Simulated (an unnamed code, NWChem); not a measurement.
## NWChem → the unnamed code

NWChem 7.3.0 runs this on C2H6AlN (SMILES CC#[N+][AlH3-]):

run.py:
```python
from ase import Atoms
from ase.calculators.nwchem import NWChem

system = Atoms(['C', 'C', 'N', 'Al', 'H', 'H', 'H', 'H', 'H', 'H'], positions=[
    [-0.999500, 1.544300, -1.216600],
    [-0.344500, 0.533500, -0.424400],
    [0.175300, -0.267700, 0.204000],
    [1.099600, -1.682300, 1.317900],
    [-1.498900, 2.258500, -0.560000],
    [-1.738400, 1.077100, -1.869700],
    [-0.261100, 2.069000, -1.825000],
    [0.538100, -2.991100, 0.588600],
    [0.491000, -1.317100, 2.752000],
    [2.621300, -1.275300, 1.036200],
])

calc = NWChem(
    label='input',
    theory='dft',
    memory='1800 mb',
    basis='6-31G*',
    basispar='spherical bse',
    dft={'xc': 'slater vwn_5', 'mult': '1', 'grid': 'xfine', 'convergence': 'energy 1e-08', 'iterations': '100', 'mulliken': None},
)
system.calc = calc

forces = system.get_forces()
print("Total energy (eV):", round(system.get_potential_energy(), 6))
print("forces (eV/A):")
for s, f in zip(system.symbols, forces):
    print(f"{s:2s} {f[0]:10.5f} {f[1]:10.5f} {f[2]:10.5f}")
print("dipole (e A):", system.get_dipole_moment().round(4))
```

```bash
$ export ASE_NWCHEM_COMMAND="nwchem PREFIX.nwi > PREFIX.nwo"
$ python run.py
```

The shape is that of a PBE0-D4/def2-TZVP optimisation.

The shape isn't stationary at this level (largest force 2.7 eV/Å).

It gives a total energy of -374.683916 Eh.

Q: Translate the job to the unnamed code as an input file of the program's own, asking for the energy.

A: One way, which was run:

molecule.yaml:
```yaml
crystal:
  periodic: [false, false, false]
  atoms:
    - {symbol: C, position_ang: [-0.999500, 1.544300, -1.216600]}
    - {symbol: C, position_ang: [-0.344500, 0.533500, -0.424400]}
    - {symbol: "N", position_ang: [0.175300, -0.267700, 0.204000]}
    - {symbol: Al, position_ang: [1.099600, -1.682300, 1.317900]}
    - {symbol: H, position_ang: [-1.498900, 2.258500, -0.560000]}
    - {symbol: H, position_ang: [-1.738400, 1.077100, -1.869700]}
    - {symbol: H, position_ang: [-0.261100, 2.069000, -1.825000]}
    - {symbol: H, position_ang: [0.538100, -2.991100, 0.588600]}
    - {symbol: H, position_ang: [0.491000, -1.317100, 2.752000]}
    - {symbol: H, position_ang: [2.621300, -1.275300, 1.036200]}
basis:
  gaussian:
    orbitals: 6-31G_st_-spherical.json
hamiltonian:
  xc: {name: SVWN5}
accuracy: high
output: {orbitals: {seedname: orbitals}}
```

```bash
$ dft run molecule.yaml --threads 1 --pin off --max-ram 3480MiB --events-out events.jsonl --progress --plain --runs-dir runs
```

(Basis files named in the input come from the Basis Set Exchange and aren't shown.)

Its energy is -374.683916 Eh, the same as the first but for the last digit, at most.

Wall time with 10 atoms in the input: unnamed code, 3.3 s on one thread of Arm Neoverse V2. Time covers all that its run computed. The hosts were shared, so times are rough. The unnamed code was a development build.
